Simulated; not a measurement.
A set of 12 reactions (isomerisation), with CCSD(T)/CBS values in kJ/mol:

```csv
reaction,ΔE
`C=CB(C)[SiH3]` → `C=CBC[SiH3]`,-31.0
`C=C(O)SCF` → `CSC1(F)CO1`,49.3
`N/C([SiH3])=C\O` → `CN[SiH2]C=O`,-40.0
`CC(O)(F)[SiH2]F` → `C[SiH2]OC(F)F`,20.5
`NC(O)(F)O[SiH3]` → `NC(O)(O)[SiH2]F`,-32.9
`F/C=C/Cl` → `C=C(F)Cl`,-12.0
`CC(C)CN` → `CC(C)(C)N`,-19.4
`BN[SiH](C)C` → `BN(C)[SiH2]C`,81.0
`CBN[SiH3]` → `C[SiH2]BN`,61.9
`C[SiH2][AlH][SnH3]` → `[CH3][AlH][SiH2][SnH3]`,2.5
`FCC1=C(F)N1` → `N=C1[C@@H](F)[C@@H]1F`,-129.6
`OC/C=C/Br` → `C/C(O)=C/Br`,-49.6
```

Isolated molecules relaxed with PBE0-D4/def2-TZVP; ΔE leaves out vibrations. CBS: MP2 limit from def2 TZ/QZ plus the TZ coupled-cluster correction, frozen cores. Double bonds are as drawn, so ΔE can hold a change between cis and trans. DFT in def2-TZVPP. B3LYP here is the variant with VWN-RPA as its local correlation; programs differ in this. Elements past krypton have def2 core potentials. For Br, Sn outer-core shells are correlated without core-valence functions, which leaves a few kJ/mol of doubt a bond. Scalar relativity is left out up to krypton. One conformer a species, not always the lowest.

Q: Give the mean, mean absolute and largest difference (level minus CCSD(T)/CBS, kJ/mol) for: PBE-D4, r2SCAN-D4, PBE0-D4, B3LYP-D4, ωB97M-V, B2PLYP, PBE, PBE0, B3LYP, MP2/def2-TZVPP, SCS-MP2/def2-TZVPP, CCSD(T)/def2-TZVPP, MP2/def2-QZVPP, CCSD/CBS(def2). (Best estimate.)

A: Computed: 
```json
{"level": "PBE-D4", "mean": "-0.2", "mean absolute": "6.3", "largest": "-16.5"}
{"level": "r2SCAN-D4", "mean": "-0.6", "mean absolute": "5.6", "largest": "11.6"}
{"level": "PBE0-D4", "mean": "-1.0", "mean absolute": "6.2", "largest": "-10.7"}
{"level": "B3LYP-D4", "mean": "0.4", "mean absolute": "3.0", "largest": "6.5"}
{"level": "ωB97M-V", "mean": "-1.4", "mean absolute": "3.7", "largest": "9.3"}
{"level": "B2PLYP", "mean": "0.0", "mean absolute": "2.4", "largest": "-7.3"}
{"level": "PBE", "mean": "-0.1", "mean absolute": "6.6", "largest": "-18.3"}
{"level": "PBE0", "mean": "-0.9", "mean absolute": "6.5", "largest": "-11.7"}
{"level": "B3LYP", "mean": "0.6", "mean absolute": "3.5", "largest": "-8.5"}
{"level": "MP2/def2-TZVPP", "mean": "-0.9", "mean absolute": "3.3", "largest": "-6.9"}
{"level": "SCS-MP2/def2-TZVPP", "mean": "-1.0", "mean absolute": "4.0", "largest": "-8.9"}
{"level": "CCSD(T)/def2-TZVPP", "mean": "-0.5", "mean absolute": "2.3", "largest": "8.2"}
{"level": "MP2/def2-QZVPP", "mean": "-0.7", "mean absolute": "3.4", "largest": "7.6"}
{"level": "CCSD/CBS(def2)", "mean": "-0.4", "mean absolute": "2.0", "largest": "-5.8"}
```

The largest T1 diagnostic in the set is 0.013, for `CN[SiH2]C=O` (customary mark 0.02).

CCSD(T)/CBS is a level of theory with its own doubt, and the functionals carry their triple-zeta basis error, so these figures describe this set and don't rank the functionals.

Wall-clock times of runs on species here (6 to 16 atoms): PBE-D4/def2-TZVPP single point (24 runs), 1.4 to 7 s each; r2SCAN-D4/def2-TZVPP single point (24 runs), 2.9 to 11 s each; B97M-V/def2-TZVPP single point (11 runs), 5.5 to 15 s each; wB97M-V/def2-TZVPP single point (24 runs), 6 to 25 s each; PBE0-D4/def2-TZVP relaxation (24 runs), 13 s to 2.7 min each; CCSD(T)/def2-TZVPP single point (24 runs), 21 s to 16 min each. They ran on 2 to 4 threads of various Arm Neoverse and Intel Xeon processors (where recorded). Some hosts were shared, and the program was a development build.
